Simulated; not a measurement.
Po II, 83 electrons, occupied as [Hg] 6p3.

All-electron calculation, scalar-relativistic Kohn-Sham, PBE, spin-polarised, spherical densities, finite nucleus; open shells are filled with parallel spins first (spin-orbit coupling, left out, can overturn this in heavy ions); Fermi nuclear charge, rms radius 5.5628 fm. Program: a radial shooting solver on a logarithmic mesh with Libxc functionals.

Energy parts (hartree):
| part | energy |
|---|---|
| total | -22185.1618 |
| kinetic | 25234.0563 |
| electron-nucleus | -55479.2218 |
| Hartree | 8462.5209 |
| exchange-correlation | -402.5172 |

Orbitals (lengths in bohr, moments of r in powers of bohr; r(max) is where P^2 peaks):
orbital  occ.  eigenvalue (hartree)    r(max)
1s up       1             -3425.736  0.009481
1s down     1             -3425.734  0.009481
2s up       1             -618.5989   0.05526
2s down     1             -618.5983   0.05526
2p up       3             -527.9427   0.04622
2p down     3             -527.9414   0.04622
3s up       1             -150.3744    0.1559
3s down     1             -150.3733    0.1559
3p up       3             -124.5501    0.1565
3p down     3             -124.5488    0.1565
3d up       5             -98.95367    0.1275
3d down     5             -98.95258    0.1275
4s up       1             -35.20857    0.3496
4s down     1             -35.20676    0.3496
4p up       3             -26.74479    0.3697
4p down     3             -26.74285    0.3697
4d up       5             -17.17639    0.3748
4d down     5             -17.17420    0.3748
4f up       7              -6.67327    0.3346
4f down     7              -6.67077    0.3346
5s up       1              -6.62259    0.7531
5s down     1              -6.61727    0.7532
5p up       3              -4.21364    0.8394
5p down     3              -4.20832    0.8396
5d up       5              -1.53525    0.9977
5d down     5              -1.52104    0.9966
6s up       1              -0.94262     1.789
6s down     1              -0.87478     1.762
6p up       3              -0.50620     2.242
6p down     0              -0.42822     2.224

The highest occupied level is 6p up at -13.774 eV. For comparison, the ionisation energy in NIST's Atomic Spectra Database is 19 eV (semi-empirical). In exact Kohn-Sham theory the highest level is minus the ionisation energy, but local and semilocal functionals leave it too shallow, through self-interaction and a potential that decays too fast; potentials with the right tail come closer. The electron density at the nucleus is 3.488e+06 e/bohr^3 (large components only). The spin density at the nucleus is -20.36 e/bohr^3 (1s -1.20, 2s 0.42, 3s 0.42, 4s 0.18, 5s 1.09, 6s -21.27). Spin moment in Bohr magnetons: 3.

Cost: the run behind this took 0.28 s of wall time on one thread (processor not recorded).
